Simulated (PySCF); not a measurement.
Cu(CO)Br, CBrCuO (singlet state).
Cartesian coordinates in Å at the PBE0-D3(BJ)/def2-SVP level; atoms count from 1:
```
atom  x, y, z in Å
Cu1   -0.008    0.007   -0.640
C2     0.002   -0.001    1.181
O3     0.014   -0.012    2.310
Br4   -0.008    0.006   -2.852
```

The closed-shell ground state was solved at several levels (PySCF, density fitting, gas phase). Relativistic effects, spin–orbit coupling among them, are left out although an element past zinc is present.

| level | basis functions | HOMO (eV) | LUMO (eV) | gap (eV) | dipole (D) |
| --- | --- | --- | --- | --- | --- |
| PBE/pcJ-1 (pcSseg-1 on Br, pcSseg-1 on Cu) | 140 | -6.20 | -3.36 | 2.84 | 3.90 |
| B3LYP/pcSseg-1 (pcSseg-2 on Cu) | 148 | -7.05 | -2.79 | 4.26 | 4.50 |
| PBE/pcSseg-1 (pcSseg-2 on Cu) | 148 | -6.27 | -3.42 | 2.85 | 3.82 |
| PBE0/pcSseg-1 (pcSseg-2 on Cu) | 148 | -7.32 | -2.58 | 4.74 | 4.77 |

**Question.** What might wB97X-D/def2-SVPD (118 basis functions) give for the same quantities?

**Answer.** HOMO -9.26 eV, LUMO -1.00 eV, gap 8.26 eV, dipole 5.26 D.

**Question.** In the pcSseg-1 (pcSseg-2 on Cu) basis, how does the gap go with the fixed share of exact exchange?

**Answer.** PBE (0 %) 2.85 eV; B3LYP (20 %) 4.26 eV; PBE0 (25 %) 4.74 eV. Each rise in the share widens the gap here.

**Question.** How far do the dipole and the HOMO energy spread over the levels?

**Answer.** The dipole runs from 3.82 to 5.26 D (mean 4.45 D) and the HOMO from -9.26 to -6.20 eV.

Run times: 5 timed runs behind this (inputs of 4 atoms) took 10 to 17 s of wall time each (median 13 s), on one thread (processor not recorded). For example: B3LYP/pcSseg-1 Cu:pcSseg-2 NMR shielding, 10 s; TDDFT wB97X-D/def2-SVPD, 12 s; PBE0/pcSseg-1 Cu:pcSseg-2 NMR shielding, 14 s; PBE/pcSseg-1 Cu:pcSseg-2 NMR shielding, 17 s. Each time covers all that its run computed.
